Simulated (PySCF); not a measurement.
C$_{8}$H$_{7}$Ga, SMILES `c1c2[c](ccc1)[GaH][CH]=C2`, neutral singlet in the gas phase. 

Cartesian coordinates (Å):
SMILES: [CH]1=Cc2cccc[c]2[GaH]1
```xyz
16

C     -2.6427    -0.6406    -0.1673
C     -1.4742    -1.2302    -0.4995
C     -0.1829    -0.5408    -0.2426
C      1.0495    -1.1046    -0.5663
C      2.2298    -0.4017    -0.2975
C      2.1774     0.8569     0.2911
C      0.9365     1.4255     0.6171
C     -0.2451     0.7412     0.3572
Ga    -2.1684     1.0945     0.6172
H     -3.5919    -1.1471    -0.3569
H     -1.4222    -2.2241    -0.9649
H      1.0939    -2.0947    -1.0296
H      3.1955    -0.8456    -0.5520
H      3.1015     1.4022     0.4992
H      0.9120     2.4165     1.0802
H     -2.9688     2.2926     1.2144
```
Charge 0, spin multiplicity 1.

All levels are single points at this geometry (PBE0-D3(BJ)/def2-SVP); Pople sets use spherical d functions. Orbital energies aren't observables, and empty levels follow the basis.

```json
[
 {"level": "PBE-D3(BJ)/def2-TZVP in PySCF", "HOMO (eV)": "-5.58", "LUMO (eV)": "-2.93", "gap (eV)": "2.65", "dipole (D)": "0.45", "vertical IE, Delta-SCF (eV)": "8.05"},
 {"level": "PBE0-D3(BJ)/def2-TZVP in PySCF", "HOMO (eV)": "-6.45", "LUMO (eV)": "-2.14", "gap (eV)": "4.32", "dipole (D)": "0.29", "vertical IE, Delta-SCF (eV)": "8.08"},
 {"level": "B3LYP/6-31G* in PySCF", "HOMO (eV)": "-5.96", "LUMO (eV)": "-2.13", "gap (eV)": "3.83", "dipole (D)": "0.54", "vertical IE, Delta-SCF (eV)": "7.85"},
 {"level": "B3LYP/LANL2DZ in PySCF", "HOMO (eV)": "-6.14", "LUMO (eV)": "-2.16", "gap (eV)": "3.98", "dipole (D)": "0.37", "vertical IE, Delta-SCF (eV)": "–"},
 {"level": "BP86/6-31G* in PySCF", "HOMO (eV)": "-5.40", "LUMO (eV)": "-2.83", "gap (eV)": "2.57", "dipole (D)": "0.70", "vertical IE, Delta-SCF (eV)": "–"},
 {"level": "HF/STO-3G in PySCF", "HOMO (eV)": "-6.15", "LUMO (eV)": "3.78", "gap (eV)": "9.93", "dipole (D)": "0.43", "vertical IE, Delta-SCF (eV)": "–"}
]
```
